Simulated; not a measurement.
Program: an electronic-structure code. Geometries: PBE0-D4/def2-TZVP. ΔE: electronic, gas phase. CBS: MP2 limit from def2 TZ/QZ plus the TZ coupled-cluster correction, frozen cores. DFT in def2-TZVPP. B3LYP here is the variant with VWN-RPA as its local correlation; programs differ in this. One conformer a species, not always the lowest.

`O=CO[SiH2][SiH2]O` + `O[SiH](O)O` → `O[SiH2]O[SiH](O)O` + `O=CO[SiH3]`  (cleavage of the Si–Si bond)

```tsv
level	ΔE (kJ/mol)
B3LYP-D4	-125.3
B2PLYP	-132.5
PBE	-99.6
r2SCAN	-120.9
HF/def2-TZVPP	-154.5
MP2/def2-TZVPP	-137.9
CCSD(T)/def2-TZVPP	-130.7
HF/CBS(def2)	-157.5
```

What does CCSD(T)/CBS give? (An estimate is asked.)

The calculation gave: -129.4 kJ/mol. The listed levels differ from it by 4.1, -3.1, 29.8, 8.5, -25.1, -8.5, -1.3, -28.1 kJ/mol.

Largest T1 diagnostic among the species: 0.016.

From PBE to PBE0 (25 % exact exchange), in def2-TZVPP and without D4, ΔE moves by −10.5 kJ/mol. In def2-TZVPP, CCSD(T) changes the Hartree–Fock value by +23.8 kJ/mol (the triples alone add +3.7 kJ/mol) and MP2 changes it by +16.6 kJ/mol.

CCSD(T)/CBS has its own doubt, a few kJ/mol and more with outer-core shells, so smaller differences from it don't rank the levels.

Wall times of runs on species here (8 to 12 atoms): PBE0-D4/def2-TZVPP single point (4 runs), 2.1 to 16 s each on 2 threads, plus one NVIDIA H100 GPU for 2 of the runs; PBE0-D4/def2-TZVP vibrational analysis (2 runs), 78 to 90 s each on 2 threads. They ran on AMD EPYC 7R13 or Arm Neoverse V2 (where recorded). Some hosts and some GPUs were shared, and the program was a development build.
